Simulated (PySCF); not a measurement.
In(H)2(Cl)(OH2) (ClH4InO), SMILES O.[Cl][InH2] (of its parts, which are bonded in the computed structure), neutral, multiplicity 1. Atoms are numbered in the order given.

```xyz
7

In    -0.6605    -0.0156     0.1195
H     -1.0692     0.3081     1.7624
H     -1.4942    -0.5438    -1.3027
Cl     1.4494     1.0943    -0.4964
O      0.9636    -1.7684     0.3144
H      1.6483    -1.0881     0.0659
H      0.9316    -2.3658    -0.4590
```

Geometry optimised at PBE-D3(BJ)/def2-SVP. The def2 effective core potentials stand for the cores of In; spin–orbit coupling is left out.

These are PySCF with ωB97X/def2-TZVPD values and carry that method's errors.

Mulliken values depend strongly on the basis, most of all with diffuse functions as here. ESP charges are fitted to the potential on shells at 1.4 to 2.0 van der Waals radii. Atomic charges (e):

```
atom  ESP fit  Mulliken
----  -------  --------
In1         ?      0.88
H2      -0.16     -0.18
H3      -0.20     -0.18
Cl4     -0.42     -0.59
O5          ?     -0.64
H6          ?      0.34
H7          ?      0.37
```

### Question
Complete the blanks. (An estimate is asked for; the answer gives what the named calculation found.)

### Answer

- In1, ESP fit: 0.66
- O5, ESP fit: -0.56
- H6, ESP fit: 0.29
- H7, ESP fit: 0.38
